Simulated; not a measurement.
Results of a calculation; reference values are marked as such.
Ds I, 110 electrons, occupied as [Rn] 5f14 6d9 7s1 (a chosen configuration; the ground configuration is not known). Code: a radial shooting solver on a logarithmic mesh with Libxc functionals. Model: Dirac Kohn-Sham, BLYP, spin-unpolarised, spherical densities, point nucleus; open shells fill j = l - 1/2 first.

Spin-orbit splittings of the eigenvalues, e(l+1/2) - e(l-1/2), with zeta = 2 splitting/(2l+1) and mean radii in bohr:

shell	occ.	splitting (eV)	zeta (eV)	<r> j=l-1/2	<r> j=l+1/2
2p	6	9835	6557	0.03247	0.04556
3p	6	2369	1580	0.1020	0.1253
3d	10	411.7	164.7	0.1069	0.1133
4p	6	669.8	446.5	0.2322	0.2751
4d	10	109.6	43.83	0.2667	0.2782
4f	14	31.98	9.137	0.2577	0.2631
5p	6	188.7	125.8	0.4786	0.5641
5d	10	26.81	10.73	0.5998	0.6259
5f	14	5.351	1.529	0.7454	0.7641
6p	6	36.73	24.49	1.051	1.300
6d	9	2.387	0.9549	1.847	2.048

The calculation behind this needed 0.24 s on one thread (processor not recorded).
